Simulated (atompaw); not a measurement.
Before and after: PAW (atompaw) potential for Ac (Z = 89)

actinium (Ac), PAW, made with atompaw 4.2.0.5 (PBE, scalar-relativistic). Core [Xe] 4f14 5d10, reference 5f0 6s2 6p6 6d1 7s1 7p0 (charge +1). Waves: 6s (bound): rc 2.65 bohr; 7s (bound): rc 2.40 bohr; 6p (bound): rc 2.60 bohr; 7p (bound, empty): rc 3.00 bohr; 6d (bound): rc 3.00 bohr; 6d channel at -0.2 Ry: rc 3.00 bohr; 5f (bound, empty): rc 1.95 bohr; 5f channel at 1.05 Ry: rc 1.95 bohr. Local part: troulliermartins scheme with l = 4 at 0 Ry, radius 2.25 bohr. Core correction: smooth core density matched at 3.00 bohr. Augmentation charge: besselshape compensation charge, radius 2.70 bohr; PAW radius 3.00 bohr; waves and projectors: custom polynom2 7 10 vanderbiltortho.

All-electron outer shells of the reference configuration (PBE, scalar-relativistic, ld1.x):

```tsv
shell	level (eV)	outermost node (bohr)	outermost maximum (bohr)
5p	-180.95	0.43	0.75
5d	-85.94	0.45	0.86
6s	-46.37	0.84	1.45
6p	-25.87	0.95	1.75
7s	-8.67	1.89	3.57
6d	-7.45	1.17	2.55
5f	-5.60	0.47	1.25
7p	-5.14	2.36	4.71
```

Change: local potential troulliermartins scheme with l = 4 at 0 Ry, radius 1.62 bohr.

Cutoffs: the cutoffs (Ry, on a coarse ladder) from which the occupation-weighted sum of valence levels, in a spherical-Bessel basis at the reference potential, stays within 10 and 1 mRy of its value at 400 Ry; they do not see the model core or the augmentation charge, which bear on the density cutoff.

Task: What does the change do?

Result: The potential gets harder (30 Ry and 60 Ry → 35 Ry and 60 Ry); the bound ghosts move from s to d, p, s. A state that the projectors do not describe sees the local part alone, so a deeper or shallower local part can create or remove a ghost.

| quantity | base | changed |
| --- | --- | --- |
| cutoff, loose | 30 Ry | 35 Ry |
| cutoff, tight | 60 Ry | 60 Ry |
| bound ghosts | s | s, p, d |
| s: phases at 3.01 bohr within 0.05 rad from the reference energy up to (Ry; the scan ends near 5) | 5.0 | 4.0 |
| p: phases at 3.01 bohr within 0.05 rad from the reference energy up to (Ry; the scan ends near 5) | 0.2 | 0.5 |
| d: phases at 3.01 bohr within 0.05 rad from the reference energy up to (Ry; the scan ends near 5) | 2.1 | 2.9 |
| f: phases at 3.01 bohr within 0.05 rad from the reference energy up to (Ry; the scan ends near 5) | to the end of the scan | to the end of the scan |
| lowest overlap eigenvalue by channel | s 1.00, p 0.60, d 0.91, f 0.93 | s 1.00, p 0.60, d 0.91, f 0.92 |

 A true bound ghost makes a file unfit for plane-wave use even where its test errors are small: the radial tests pick states by their node count and pass the ghost by. The cutoffs see the waves, projectors and local potential, not the compensation charge or the core.

Run times: two timed runs behind this took 27 s of wall time each, on one thread (processor not recorded).
